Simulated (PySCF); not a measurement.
## Magnetisability: [Ni(CO)4]2+, [C4NiO4]2+, charge +2

Geometry (Å), atoms numbered from 1 in this order:
```xyz
9

Ni    0.000   -0.001   -0.001
C     1.832   -0.002   -0.038
O     2.938    0.001   -0.064
C     0.001    1.833    0.014
O     0.003    2.938    0.030
C    -1.833    0.000    0.028
O    -2.939    0.003    0.042
C     0.000   -1.833   -0.005
O    -0.004   -2.939   -0.006
```

Total charge +2.

Method used: GIAO B97-D/def2-SVP (def2-TZVP on Ni) magnetisability, rotational g tensor and spin-rotation constants, non-relativistic, gas phase in PySCF 2.14.0. Geometry: GFN2-xTB.

For an ion the centre-of-mass motion in the field is neglected.

Task: How diamagnetic is it, and how anisotropic?

Result: Isotropic -925 × 10⁻³⁰ J/T², or -55.7 × 10⁻⁶ cm³/mol; principal values -988, -987, -800 × 10⁻³⁰ J/T², anisotropy 188 × 10⁻³⁰ J/T² (root of half the summed squared differences of the principal values). The susceptibility is in cgs units.

Task: Split it along the inertial axes a, b, c into diamagnetic and paramagnetic parts about the centre of mass, with the quadrupole moment.

Result: 
| axis | χ (10⁻⁶ cm³/mol) | diamagnetic (10⁻⁶ cm³/mol) | paramagnetic (10⁻⁶ cm³/mol) | summed x² of all electrons (Å²) | quadrupole Θ (D Å) |
| --- | --- | --- | --- | --- | --- |
| a | -59.5 | -823.2 | 763.7 | 184.2 | +9.96 |
| b | -59.5 | -823.2 | 763.7 | 184.2 | +9.96 |
| c | -48.2 | -1562.9 | 1514.8 | 9.8 | -19.91 |

Anisotropies 2χaa − χbb − χcc = -11.3 and 2χbb − χaa − χcc = -11.3 × 10⁻⁶ cm³/mol. Θ is traceless in Buckingham's convention.

Task: And the rotational g tensor?

Result: 
| axis | rotational constant (GHz) | g | nuclear part | electronic part |
| --- | --- | --- | --- | --- |
| a | 1.4166 | -0.0043 | 0.5040 | -0.5083 |
| b | 1.4151 | -0.0043 | 0.5035 | -0.5078 |
| c | 0.7080 | -0.0001 | 0.5038 | -0.5038 |

Oblate top; isotopes 12C, 58Ni, 16O; no vibrational averaging.

Time and hardware: the PySCF run behind this (9 atoms in its input) needed 51 s of wall time on one thread of Arm Neoverse V2, with a peak memory of 0.99 GiB. The host was shared, so the time is rough.
